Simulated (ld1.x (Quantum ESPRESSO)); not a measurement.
**Configuration tests for curium (TM)**

ld1.x (Quantum ESPRESSO) 7.5 input, shortened:

```
&input
   title='Cm', zed=96., rel=1, dft='PBESOL', iswitch=3,
   config='[Rn] 5f7 6d1 7s1 7p1'
 /
 &inputp
   pseudotype=2, tm=.true., lloc=-2, rcloc=3.05,
   nlcc=.true., new_core_ps=.true.
 /
4
7S  1  0   1.00   0.00  2.75  2.75  0.0
7P  2  1   1.00   0.00  3.25  3.25  0.0
6D  3  2   1.00   0.00  3.85  3.85  0.0
5F  4  3   7.00   0.00  1.35  1.35  0.0
 &test
   configts(1)='5f7 6d1 7s1 7p1'
 /
```

Energies are relative to the spin-unpolarised reference configuration 5f7 6d1 7s1 7p1; without spin polarisation the order of configurations can differ from experiment. The frozen-core shift is the all-electron ΔE with the core orbitals held at their reference shape minus the fully relaxed ΔE.

```csv
valence configuration,charge,ΔE all-electron (eV),error AE − PS (meV),frozen-core shift (meV)
5f7 6d1 7s1 7p0,+1,3.586,-3.8,+2.9
5f7 6d1 7s0 7p0,+2,16.392,-37,+32
5f6 6d2 7s2 7p0,0,2.688,-499,+256
5f8 6d0 7s1 7p0,+1,-0.546,-588,+343
5f7 6d2 7s0 7p0,+1,5.727,-34,+17
5f7 6d1 7s0 7p1,+1,8.103,+3.1,+12
```

(1) What are ΔE and the potential's error for 5f7 6d1 7s2 7p0?

Levels in the configuration 5f6 6d2 7s2 7p0:

```
level  all-electron (eV)  pseudo (eV)
   5f            -10.600      -11.700
   6d             -2.902       -2.938
   7s             -4.980       -4.909
```

Results:

(1) ΔE = -3.592 eV all-electron; the error (AE − PS) is -3.4 meV.

Run time: the calculation behind this took 4.4 s of wall time on one thread (processor not recorded).
